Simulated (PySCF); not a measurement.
H₅NO₃Si. Atoms are numbered in the order given.

```xyz
10

N      1.5912    -0.5831    -0.1390
Si    -0.0145     0.0095    -0.0161
O     -0.0285     1.2826     1.0504
O     -0.6131     0.5823    -1.4427
O     -1.0050    -1.2401     0.4486
H      1.7562    -1.4349    -0.6662
H      2.3433     0.0809    -0.2943
H      0.3730     1.1269     1.9102
H     -1.5121     0.9248    -1.4174
H     -0.7236    -1.7478     1.2153
```

Geometry: ωB97X-D3(BJ)/def2-SVP. A frequency run showed that this geometry is not a minimum. The values are those of a single conformer.

Method: CAM-B3LYP/def2-TZVP (PySCF).

ESP charges are fitted to the potential on shells at 1.4 to 2.0 van der Waals radii. Atomic charges (e):

```csv
atom,IAO,Mulliken,ESP fit,meta-Löwdin,Löwdin
N1,-0.89,-0.62,-1.22,-0.77,-0.25
Si2,1.67,0.76,1.28,1.53,-0.28
O3,-0.82,-0.52,-0.77,-0.77,-0.12
O4,-0.81,-0.53,-0.73,-0.76,-0.10
O5,-0.82,-0.52,-0.77,-0.77,-0.12
H6,0.27,0.24,0.44,0.24,0.16
H7,0.27,0.24,0.44,0.24,0.16
H8,0.37,0.32,0.44,0.35,0.18
H9,0.37,0.33,0.45,0.36,0.18
H10,0.37,0.32,0.44,0.35,0.18
```

**Question.** Give the Mayer and Wiberg (Löwdin basis) orders of the bonds. (The exact figures need the calculation; the answer reports its results.)

**Answer.** 
```json
[
 {"bond": "N1–Si2", "Mayer": "1.16", "Wiberg": "1.50"},
 {"bond": "Si2–O3", "Mayer": "1.17", "Wiberg": "1.62"},
 {"bond": "Si2–O4", "Mayer": "1.21", "Wiberg": "1.65"},
 {"bond": "Si2–O5", "Mayer": "1.17", "Wiberg": "1.62"},
 {"bond": "N1–H6", "Mayer": "0.92", "Wiberg": "0.95"},
 {"bond": "N1–H7", "Mayer": "0.92", "Wiberg": "0.95"},
 {"bond": "O3–H8", "Mayer": "0.88", "Wiberg": "1.02"},
 {"bond": "O4–H9", "Mayer": "0.88", "Wiberg": "1.02"},
 {"bond": "O5–H10", "Mayer": "0.88", "Wiberg": "1.02"}
]
```
